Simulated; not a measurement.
One group Y is varied and pulled off as a radical: adamantane-like cage (HSi)3(YSi)O6. All species are isolated molecules in the gas phase. Each species was relaxed from one start; no search for lower structures was made at this level. Strings in code marks are SMILES.

The dipole moment from two functionals at the same geometries (B3LYP-D3(BJ)/def2-SVP), both: PBE-D3(BJ)/def2-SVP and B3LYP-D3(BJ)/def2-SVP. B3LYP has the VWN-RPA correlation part, as in Gaussian.

```
species                                                                           PBE-D3(BJ)/def2-SVP (D)  B3LYP-D3(BJ)/def2-SVP (D)
--------------------------------------------------------------------------------  -----------------------  -------------------------
group removed as a radical (adamantane-like cage (HSi)3(Si)O6, radical)                              0.31                       0.18
Y = ethyl (adamantane-like cage (HSi)3(ethylSi)O6)                                                   1.33                       1.24
Y = isopropyl                                                                                        1.30                       1.22
Y = phenyl                                                                                           1.72                       1.66
Y = trifluoromethyl (adamantane-like cage (HSi)3(trifluoromethylSi)O6)                               1.94                       2.25
Y = 2,2,2-trifluoroethyl (adamantane-like cage (HSi)3(2,2,2-trifluoroethylSi)O6)                     1.62                       1.82
```

Over these rows, drawn at random from the members with no instability flagged (it was tested for open shells, ions and some series alone), PBE minus B3LYP-D3(BJ): mean -0.03 D, from -0.31 D to +0.13 D.
